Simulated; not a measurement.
Consider the ligand exchange at the Al–N bond: `[NH2][Al]([F])[SH]` + CH₃OH → `C[O][Al]([F])[SH]` + NH₃.

Isolated molecules relaxed with PBE0-D4/def2-TZVP; ΔE leaves out vibrations. CBS: MP2 limit from def2 TZ/QZ plus the TZ coupled-cluster correction, frozen cores. This one scheme is used for every species. DFT in def2-TZVPP. B3LYP here is the variant with VWN-RPA as its local correlation; programs differ in this. One conformer a species, not always the lowest.

| level | ΔE (kJ/mol) | difference from CCSD(T)/CBS |
| --- | --- | --- |
| PBE-D4 | -39.5 | 1.8 |
| r2SCAN-D4 | -42.4 | -1.1 |
| PBE0-D4 | -39.2 | 2.1 |
| B3LYP-D4 | -44.2 | -2.9 |
| ωB97X-V | -41.4 | -0.1 |
| ωB97M-V | -41.2 | 0.1 |
| B2PLYP | -43.8 | -2.5 |
| PBE | -38.6 | 2.7 |
| r2SCAN | -42.0 | -0.7 |
| PBE0 | -38.3 | 3.0 |
| B3LYP | -42.8 | -1.5 |
| HF/def2-TZVPP | -44.3 | -3.0 |
| MP2/def2-TZVPP | -43.4 | -2.1 |
| SCS-MP2/def2-TZVPP | -43.9 | -2.6 |
| CCSD/def2-TZVPP | -42.6 | -1.3 |
| CCSD(T)/def2-TZVPP | -42.6 | -1.3 |
| HF/def2-QZVPP | -44.7 | -3.4 |
| MP2/def2-QZVPP | -42.8 | -1.5 |
| SCS-MP2/def2-QZVPP | -43.3 | -2.0 |
| HF/CBS(def2) | -44.8 | -3.5 |
| MP2/CBS(def2) | -42.1 | -0.8 |
| CCSD/CBS(def2) | -41.3 | 0.0 |
| CCSD(T)/CBS | -41.3 | 0 |

Largest T1 diagnostic among the species: 0.012.

CCSD(T)/CBS has its own doubt, a few kJ/mol and more with outer-core shells, so smaller differences from it don't rank the levels.

Wall-clock times of runs on species here (4 to 9 atoms): PBE-D4/def2-TZVPP single point (4 runs), 1.1 to 3.4 s each; B97M-V/def2-TZVPP single point (3 runs), 1.2 to 8.5 s each; wB97M-V/def2-TZVPP single point (4 runs), 1.9 to 15 s each; PBE0-D4/def2-TZVP vibrational analysis (3 runs), 7.5 to 86 s each. They ran on 2 threads of AMD EPYC 7R13 (where recorded). Some hosts were shared, and the program was a development build.
